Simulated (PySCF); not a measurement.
Predicted microwave data (PBE0/pcSseg-1 in PySCF (dipole) on a GFN2-xTB geometry, gas phase) for one isomer of C7H8N2O:

| Quantity | Value |
| --- | --- |
| Rotational constants | A = 2073, B = 1238, C = 857.0 MHz |
| Dipole components | \|μa\| = 1.22 D, \|μb\| = 0.11 D, \|μc\| = 0.71 D |
| Inertial defect | -62.25 u·Å² |
| κ | -0.37 |

Task: Which candidate fits, each taken in the one conformer that was computed?
A. `[CH2:1]=[CH:2][CH2:3][n:4]1[n:5][cH:6][cH:7][c:8]1[CH:9]=[O:10]` with C1–C2–C3–N4 120°, C2–C3–N4–N5 91°, C7–C8–C9–O10 177°
B. `[CH3:1][C:2](=[O:3])[c:4]1[cH:5][cH:6][n:7][n:8][c:9]1[CH3:10]` with C1–C2–C4–C5 32°
C. `[CH3:1][C@@:2]1([C:3]([NH2:4])=[O:5])[CH:6]=[C:7]1[CH2:8][C:9]#[N:10]` with C1–C2–C3–N4 9°, C2–C3–N4–H -179° and 0°, C6–C7–C8–C9 132°
D. `[CH3:1][C@@H:2]1[CH:3]=[C:4]([C:5]#[N:6])[CH2:7][N:8]1[CH:9]=[O:10]` with C7–N8–C9–O10 177°
E. `[O:1]=[CH:2][c:3]1[cH:4][cH:5][n:6][n:7]1[CH:8]1[CH2:9][CH2:10]1` with O1–C2–C3–C4 180°, N6–N7–C8–C9 -34°
F. `[CH3:1][C:2](=[O:3])[c:4]1[cH:5][n:6][n:7][cH:8][c:9]1[CH3:10]` with C1–C2–C4–C5 27°

Result: A. It is C=CCn1nccc1C=O, an asymmetric top, point group C1. The candidates at the same level (rigid rotor, commonest isotopes):

```csv
SMILES,A (MHz),B (MHz),C (MHz),μa (D),μb (D),μc (D),Δ (u·Å²),point group,rotor
O=Cc1ccnn1C1CC1,1880,1396,854.8,0.55,1.33,0.00,-39.58,Cs,asymmetric top
CC(=O)c1cnncc1C,2245,1211,813.4,2.28,0.66,0.98,-21.03,C1,asymmetric top
C[C@@]1(C(N)=O)C=C1CC#N,2158,894.5,833.2,2.14,0.57,1.76,-192.62,C1,near-prolate asymmetric top
C=CCn1nccc1C=O,2073,1238,857.0,1.22,0.11,0.71,-62.25,C1,asymmetric top
C[C@@H]1C=C(C#N)CN1C=O,3211,819.0,688.4,0.38,0.74,0.39,-40.40,C1,asymmetric top
CC(=O)c1ccnnc1C,2292,1200,823.0,2.41,3.50,0.82,-27.53,C1,asymmetric top
```

`C[C@@H]1C=C(C#N)CN1C=O` has A 55 % too high; `CC(=O)c1ccnnc1C` has A 11 % too high; `CC(=O)c1cnncc1C` has A 8 % too high; `C[C@@]1(C(N)=O)C=C1CC#N` has B 28 % too low; `O=Cc1ccnn1C1CC1` has B 13 % too high. No structure here is proved a minimum.

Time and hardware: 6 timed runs behind this (PBE0/pcSseg-1 NMR shielding; inputs of 18 atoms) took 32 s to 2.2 min of wall time each (median 46 s), on one thread of Arm Neoverse V2 (where recorded). Some hosts were shared with other jobs, which can slow a run.
